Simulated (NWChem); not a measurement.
```csv
,SMILES,formula,geometry optimised at
A,OB(O)I,BH2O2I,PBE0/def2-SVP
B,[PH2][SnH3],SnPH5,PBE-D3(BJ)/def2-SVP
C,[SiH3][Sb]([Cl])[Cl],SiSbH3Cl2,PBE0/def2-SVP
D,N[TeH],NH3Te,PBE0/def2-SVP
```

Question: Rank by dipole moment, lowest first, as NWChem gives it at PBE0/STO-3G, non-relativistic. Flexible species stand in one conformer each, which need not be the lowest.

Answer: B (0.60 D), D (2.70 D), A (3.12 D), C (3.41 D)
